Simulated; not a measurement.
Input:

Input:
```yaml
crystal:
  periodic: [false, false, false]
  atoms:
    - {symbol: C, position_ang: [2.66238299, -0.13886979, -0.76718783]}
    - {symbol: C, position_ang: [1.21319618, 0.17449840, -0.80184822]}
    - {symbol: C, position_ang: [0.46791695, -0.27951589, 0.48565997]}
    - {symbol: C, position_ang: [-0.99851463, 0.06191026, 0.47425850]}
    - {symbol: C, position_ang: [-1.50484313, 0.97520201, 1.29910243]}
    - {symbol: C, position_ang: [-1.85432949, -0.67560632, -0.51640076]}
    - {symbol: H, position_ang: [3.37803274, 0.57184219, -0.37698489]}
    - {symbol: H, position_ang: [3.01761325, -1.13622640, -0.99071617]}
    - {symbol: H, position_ang: [0.74638322, -0.31336378, -1.66230469]}
    - {symbol: H, position_ang: [1.05561110, 1.24997552, -0.91757774]}
    - {symbol: H, position_ang: [0.59382810, -1.36220915, 0.59057988]}
    - {symbol: H, position_ang: [0.94768242, 0.18365487, 1.34930175]}
    - {symbol: H, position_ang: [-2.55826557, 1.22730333, 1.29026623]}
    - {symbol: H, position_ang: [-0.88177105, 1.49910702, 2.01370529]}
    - {symbol: H, position_ang: [-2.90390804, -0.39919113, -0.42115180]}
    - {symbol: H, position_ang: [-1.76744962, -1.75690005, -0.37287954]}
    - {symbol: H, position_ang: [-1.54260971, -0.46970427, -1.54374299]}
basis:
  gaussian:
    orbitals: def2-TZVPD
hamiltonian:
  xc: {name: BLYP}
magnetization: {spin_polarized: true, initial_magnetization: 1}
output: {forces: true}
```

Predict the final energy.

-235.12553 Eh (BLYP/def2-TZVPD). The basis has 321 functions.

It need not be the lowest isomer of its formula.
